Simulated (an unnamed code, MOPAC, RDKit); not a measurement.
Molecule: C3H9GeI, charge 0, multiplicity 1. SMILES: [CH3][Ge]([CH3])([CH3])[I]

Atoms: C1, Ge2, C3, C4, I5, H6, H7, H8, H9, H10, H11, H12, H13, H14. Bonds: C1-Ge2, C1-H6, C1-H7, C1-H8, Ge2-C3, Ge2-C4, Ge2-I5, C3-H9, C3-H10, C3-H11, C4-H12, C4-H13, C4-H14.

Bond lengths (Å) and angles (degrees) optimised at UFF with RDKit; PM7 with MOPAC; MNDO with MOPAC; HF/6-31G* with LANL2DZ past Ar with the unnamed code, each started from the B3LYP-D3(BJ)/def2-TZVP structure (unnamed code) of the last column. A row stands for all coordinates that are equal there; 9 of 10 kinds are shown. 6-31G* holds six Cartesian d functions. No wavenumbers were computed at UFF, MNDO, so these may be saddle points.

```csv
coordinate,UFF,PM7,MNDO,HF/6-31G* with LANL2DZ past Ar,B3LYP-D3(BJ)/def2-TZVP
C1-Ge2,1.944,1.944,1.934,1.959,1.960
C1-H6,1.109,1.089,1.107,1.086,1.092
C1-H7,1.109,1.089,1.106,1.084,1.089
Ge2-I5,2.536,2.331,2.538,2.636,2.570
C1-Ge2-C3,109.4,110.4,110.3,112.5,112.1
C1-Ge2-I5,109.5,108.5,108.6,106.2,106.7
Ge2-C1-H6,109.4,108.3,111.7,109.6,109.5
Ge2-C1-H7,109.4,110.3,111.9,110.8,110.1
H6-C1-H7,109.5,109.4,107.0,108.5,109.1
```

Mean signed difference of all 13 bond lengths from B3LYP-D3(BJ)/def2-TZVP: UFF 0.007 Å, PM7 -0.023 Å, MNDO 0.003 Å, HF/6-31G* with LANL2DZ past Ar 0.001 Å.
